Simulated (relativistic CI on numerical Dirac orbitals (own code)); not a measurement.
## Ra XLIII: computed level list

Computed by Dirac-Coulomb-Breit CI, orbitals from a KLI potential per configuration, model QED (radiative potential, 1s self-energy scaled to tabulated hydrogen-like ionisation energies), unscaled Slater integrals (own radial code, finite nucleus).

Configuration list (outside the closed core [Ar] 3d10): 4s2.4p6.4d10, 4s2.4p6.4d9.4f, 4s2.4p5.4d10.4f, 4s.4p6.4d10.4f, 4s2.4p6.4d9.5s, 4s2.4p6.4d9.5p, 4s2.4p6.4d9.5d, 4s2.4p5.4d10.5s, 4p6.4d10.4f2, 4p6.4d9.4f3, 4p5.4d10.4f3, 4p6.4d9.4f2.5s, 4p6.4d9.4f2.5p, 4p6.4d9.4f2.5d. Double excitations out of closed p, d and f shells are left out; levels of such configurations are missing from the list, as are those of other unlisted configurations, and high levels can miss mixing partners. These lack a partner that the ground configuration has and come out too high: 4s2.4p5.4d10.5s.

| No. | Configuration | Term | J | E (Ry) | % | Landé g | Lifetime (s) |
| --- | --- | --- | --- | --- | --- | --- | --- |
| 1 | 4s2.4p6.4d10 | 1S | 0 | 0.0000 | 100 |  |  |
| 2 | 4s2.4p6.4d9.4f | 3P° | 0 | 19.0256 | 100 |  |  |
| 3 | 4s2.4p6.4d9.4f | 3P° | 1 | 19.3138 | 77 | 1.266 | 9.69e-05 |
| 4 | 4s2.4p6.4d9.4f | 3H° | 5 | 19.7011 | 56 | 1.020 |  |
| 5 | 4s2.4p6.4d9.4f | 3D° | 2 | 19.7577 | 53 | 1.131 | 9.94e-05 |
| 6 | 4s2.4p6.4d9.4f | 3F° | 3 | 20.0299 | 57 | 1.073 | 3.15e-03 |
| 7 | 4s2.4p6.4d9.4f | 3G° | 4 | 20.0964 | 48 | 1.022 | 2.24e-03 |
| 8 | 4s2.4p6.4d9.4f | 3H° | 6 | 20.3830 | 100 | 1.161 | 1.90e-04 |
| 9 | 4s2.4p6.4d9.4f | 1D° | 2 | 20.4835 | 51 | 1.082 | 6.03e-06 |
| 10 | 4s2.4p6.4d9.4f | 3F° | 4 | 20.8615 | 65 | 1.151 | 9.90e-05 |
| 11 | 4s2.4p6.4d9.4f | 3G° | 5 | 21.0309 | 80 | 1.156 | 6.96e-05 |
| 12 | 4s2.4p6.4d9.4f | 3D° | 3 | 21.1080 | 45 | 1.116 | 3.73e-05 |
| 13 | 4s2.4p6.4d9.4f | 3D° | 1 | 21.5386 | 73 | 0.740 | 3.35e-12 |
| 14 | 4s2.4p6.4d9.4f | 3H° | 4 | 22.7414 | 80 | 0.836 | 1.73e-06 |
| 15 | 4s2.4p6.4d9.4f | 1D° | 2 | 22.9256 | 45 | 0.910 | 1.61e-06 |
| 16 | 4s2.4p6.4d9.4f | 3G° | 3 | 23.4282 | 70 | 0.823 | 1.49e-06 |
| 17 | 4s2.4p6.4d9.4f | 3D° | 2 | 23.4772 | 47 | 1.188 | 1.84e-06 |
| 18 | 4s2.4p6.4d9.4f | 3H° | 5 | 23.7501 | 42 | 1.040 | 1.44e-06 |
| 19 | 4s2.4p6.4d9.4f | 3F° | 3 | 24.0349 | 37 | 1.132 | 1.48e-06 |
| 20 | 4s2.4p6.4d9.4f | 3G° | 4 | 24.1198 | 47 | 1.067 | 1.52e-06 |
| 21 | 4s2.4p6.4d9.4f | 1P° | 1 | 26.4815 | 94 | 0.978 | 1.17e-13 |
| 22 | 4s2.4p5.4d10.4f | 3D | 1 | 40.4133 | 100 | 0.494 | 5.49e-13 |
| 23 | 4s2.4p5.4d10.4f | 3D | 2 | 40.8447 | 67 | 0.996 | 5.40e-13 |
| 24 | 4s2.4p5.4d10.4f | 3G | 4 | 40.8620 | 56 | 1.032 | 5.37e-13 |
| 25 | 4s2.4p5.4d10.4f | 3F | 3 | 41.1567 | 53 | 1.005 | 5.32e-13 |
| 26 | 4s2.4p5.4d10.4f | 3G | 5 | 41.5191 | 100 | 1.194 | 5.41e-13 |
| 27 | 4s2.4p5.4d10.4f | 1F | 3 | 41.8282 | 47 | 1.126 | 5.41e-13 |
| 28 | 4s2.4p5.4d10.4f | 3F | 4 | 42.1443 | 70 | 1.171 | 5.27e-13 |
| 29 | 4s2.4p5.4d10.4f | 1D | 2 | 42.3452 | 64 | 0.942 | 5.65e-13 |
| 30 | 4s2.4p6.4d9.5s | 3D | 3 | 48.4387 | 100 | 1.328 | 1.46e-08 |

Energies count from the lowest computed level; ° marks odd parity; lifetimes are radiative, by E1, M1, E2, M2, E3 decay to levels of this space only; some are left blank where a channel outside the calculation adds to the decay or the decay crosses a small, uncertain gap.

The mean weight of the leading LS term, summed over parents, in these 30 levels is 68 %, and that of the leading jj configuration (from the same eigenvectors) 95 %, so jj coupling describes them better and the LS labels are nominal.

At this charge energies of transitions that change n are usually good to better than 1 %, and those within a shell (Δn = 0) to a few per cent.

LS names give the leading component of a level, which can be under half, so a name can repeat, a term be missing and a line seem to break the LS rules.

The run behind this took 3.1 s of wall time on one thread of Arm Neoverse N1. The host was shared with other jobs.
